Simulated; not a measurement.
`COB(Br)C(C)C` + CH₄ → `COB(C)Br` + `CCC`  (formal exchange of groups at a B–C bond)

Program: an electronic-structure code. Geometries: PBE0-D4/def2-TZVP. ΔE: electronic, gas phase. CCSD(T)/CBS adds triple-zeta CCSD(T) − MP2 to the extrapolated MP2 energy (def2 sets, frozen cores). This one scheme is used for every species. Functionals use def2-TZVPP. For Br outer-core shells are correlated without core-valence functions, which leaves a few kJ/mol of doubt a bond. Scalar relativity is left out up to krypton. One conformer a species, not always the lowest.

`COB(Br)C(C)C`:

Z-matrix (Å, degrees):
```
C
O 1 1.413
H 1 1.092 2 112.3
H 1 1.092 2 109.5 3 121.4
H 1 1.090 2 107.8 3 -120.3
B 2 1.340 1 125.0 3 -25.5
C 6 1.574 2 126.3 1 -0.4
Br 6 1.945 2 113.5 1 -177.1
C 7 1.524 6 115.2 2 151.3
C 7 1.536 6 107.9 2 -84.5
H 7 1.098 6 107.7 2 31.1
H 9 1.092 7 111.0 6 62.2
H 9 1.092 7 111.9 6 -57.7
H 9 1.094 7 110.5 6 -178.1
H 10 1.094 7 110.4 6 177.3
H 10 1.093 7 112.4 6 57.0
H 10 1.093 7 110.7 6 -63.5
```

CH₄:

```xyz
5

C     0.000    0.000    0.000
H     0.383   -0.043    1.019
H     0.713    0.526   -0.634
H    -0.953    0.529   -0.008
H    -0.143   -1.012   -0.377
```

`COB(C)Br`:

```xyz
11

C     1.287    0.981   -1.116
O     0.249    0.728   -0.190
B    -0.234   -0.455    0.197
C    -1.395   -0.548    1.230
Br    0.501   -2.122   -0.526
H     2.029    1.616   -0.630
H     1.758    0.057   -1.455
H     0.868    1.514   -1.970
H    -1.707    0.438    1.579
H    -1.098   -1.153    2.091
H    -2.258   -1.055    0.789
```

`CCC`:

Cartesian coordinates in Å:
```
C -0.007 -0.504 1.182
C -0.390 0.468 0.079
C 0.295 0.157 -1.241
H 1.071 -0.484 1.366
H -0.274 -1.530 0.912
H -0.509 -0.265 2.123
H -1.476 0.452 -0.061
H -0.141 1.489 0.389
H 0.009 0.865 -2.022
H 0.037 -0.847 -1.590
H 1.384 0.198 -1.137
```

```csv
level,ΔE (kJ/mol)
r2SCANh,-18.1
MP2/CBS(def2),-9.2
```

**Question.** What does CCSD(T)/CBS give? (Estimate.)

**Answer.** The calculation gave: -11.5 kJ/mol. The listed levels differ from it by -6.6, 2.3 kJ/mol.

Largest T1 diagnostic among the species: 0.011.

In def2-TZVPP, CCSD(T) changes the Hartree–Fock value by +17.2 kJ/mol (the triples alone add +2.9 kJ/mol) and MP2 changes it by +19.5 kJ/mol. The D4 term adds +11.4 kJ/mol with B3LYP and +7.0 kJ/mol with PBE0; it sums over pairs of atoms, weighted by their polarisabilities, and B3LYP, whose exchange is more repulsive, gets the larger term.

B3LYP here is the variant with VWN-RPA as its local correlation; programs differ in this.

CCSD(T)/CBS has its own doubt, a few kJ/mol and more with outer-core shells, so smaller differences from it don't rank the levels.

Wall times of runs on species here (5 to 17 atoms): PBE0-D4/def2-TZVPP single point (4 runs), 0.25 to 7.5 s each on 2 to 4 threads, plus one NVIDIA H100 GPU for one of the runs; PBE0-D4/def2-TZVP relaxation (4 runs), 0.85 s to 1.8 min each on 2 to 4 threads, plus one NVIDIA H100 GPU for one of the runs; CCSD(T)/def2-TZVPP single point (4 runs), 0.55 s to 7.8 min each on 2 to 4 threads, plus one NVIDIA H100 GPU for one of the runs; PBE0-D4/def2-TZVP vibrational analysis (3 runs), 1.7 s to 5.1 min each on 2 to 4 threads. The processor wasn't recorded. Some GPUs were shared with other jobs. The program was a development build.
